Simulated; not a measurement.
Reaction (ligand exchange at the Si–C bond): `C[SiH]([SiH3])C=S` + HI → `C[SiH]([SiH3])I` + `C=S`

Gas-phase electronic energies from the program, PBE0-D4/def2-TZVP geometries. CCSD(T)/CBS is the MP2 limit (def2-TZVPP, def2-QZVPP) plus CCSD(T) − MP2 in def2-TZVPP, frozen cores. This one scheme is used for every species. Functionals use def2-TZVPP. B3LYP here is the variant with VWN-RPA as its local correlation; programs differ in this. Elements past krypton have def2 core potentials. For I outer-core shells are correlated without core-valence functions, which leaves a few kJ/mol of doubt a bond. Each species was taken in one conformer, which may not be the lowest.

| level | ΔE (eV) |
| --- | --- |
| PBE0-D4 | -0.90 |
| B3LYP-D4 | -0.86 |
| PBE0 | -0.92 |
| B3LYP | -0.89 |
| MP2/def2-TZVPP | -0.95 |
| SCS-MP2/def2-TZVPP | -0.93 |
| MP2/def2-QZVPP | -0.99 |
| SCS-MP2/def2-QZVPP | -0.97 |

Question: What does CCSD(T)/CBS give? (Best estimate.)

Answer: The calculation gave: -0.95 eV. The listed levels differ from it by 0.05, 0.09, 0.03, 0.06, 0.00, 0.02, -0.04, -0.02 eV.

Largest T1 diagnostic among the species: 0.016.

From PBE to PBE0 (25 % exact exchange), in def2-TZVPP and without D4, ΔE moves by −0.06 eV. In def2-TZVPP, CCSD(T) changes the Hartree–Fock value by +0.16 eV (the triples alone add +0.02 eV) and MP2 changes it by +0.09 eV.

CCSD(T)/CBS has its own doubt, a few kJ/mol and more with outer-core shells, so smaller differences from it don't rank the levels.

Wall times of runs on species here (2 to 13 atoms): PBE0-D4/def2-TZVPP single point (4 runs), 0.35 to 4.5 s each; CCSD(T)/def2-TZVPP single point (4 runs), 0.8 s to 3.5 min each. They ran on 2 to 4 threads of Arm Neoverse V1 or Arm Neoverse V2 (where recorded). Some hosts were shared with other jobs. The program was a development build.
